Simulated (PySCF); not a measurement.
From one molecule to another.

First species: NiCpH(PH3), C5H9NiP (singlet state).
Structure used (PBE0-D3(BJ)/def2-SVP), in Å, numbered top down from 1:
```xyz
16
C5H9NiP angstrom
Ni     0.1715   -0.0555   -0.5044
C      1.6880   -0.0498    0.8633
C      0.8185   -1.1377    1.2048
C     -0.4539   -0.5869    1.4530
C     -0.3584    0.8450    1.3361
C      0.9751    1.1801    1.0255
H      2.7412   -0.1421    0.6026
H      1.0878   -2.1920    1.2150
H     -1.3583   -1.1388    1.7067
H     -1.1793    1.5447    1.4894
H      1.3779    2.1801    0.8769
H      1.0039   -0.2488   -1.6806
P     -1.2765   -0.0530   -1.9788
H     -1.1844    0.8913   -3.0379
H     -2.6643    0.1348   -1.7053
H     -1.4229   -1.2052   -2.7999
```

Second species: C₄H₁₀AlN.
SMILES: `[AlH2][N]1CCCC1`

Levels: CAM-B3LYP/def2-SVPD for HOMO energy, LUMO energy, HOMO–LUMO gap and static isotropic polarisability; TDDFT CAM-B3LYP/def2-SVPD for lowest singlet excitation. Geometries: PBE0-D3(BJ)/def2-SVP. Each species is one conformer at its optimised geometry, gas phase, non-relativistic unless stated; the electronic structure was computed with PySCF and density fitting.

Values for the first species:

- HOMO energy: -6.82 eV
- LUMO energy: 0.01 eV
- HOMO–LUMO gap: 6.83 eV
- Lowest singlet excitation: 2.32 eV
- Static isotropic polarisability: 107.6 au

Question: Estimate the same properties for the second species, and the change in each.

Answer: 
```
                       property     first    second  second less first
                    HOMO energy  -6.82 eV  -7.83 eV           -1.01 eV
                    LUMO energy   0.01 eV   0.18 eV           +0.17 eV
                  HOMO–LUMO gap   6.83 eV   8.01 eV           +1.18 eV
      lowest singlet excitation   2.32 eV   5.19 eV           +2.87 eV
static isotropic polarisability  107.6 au   83.3 au           -24.3 au
```

On the first: The polarisability is 15.95 Å³ as a volume (1 au = 0.148185 Å³), or 1.31 au for each of the 82 electrons. 2 of the 15 computed singlets lie in the visible range (750 to 380 nm, 1.65 to 3.26 eV), with an oscillator strength of 0.004 in sum.

On the second: S1 lies 2.82 eV below the HOMO–LUMO gap; its leading configuration is HOMO→LUMO, weight 0.98. No computed singlet falls in the visible range (750 to 380 nm, 1.65 to 3.26 eV); S1 lies 1.93 eV above its blue end.

Of two timed runs behind this (TDDFT CAM-B3LYP/def2-SVPD; inputs of 16 atoms), the shorter took 37 s of wall time and the longer 2.3 min, on one thread of AMD EPYC 9B45 or Arm Neoverse V1. The hosts were shared with other jobs.
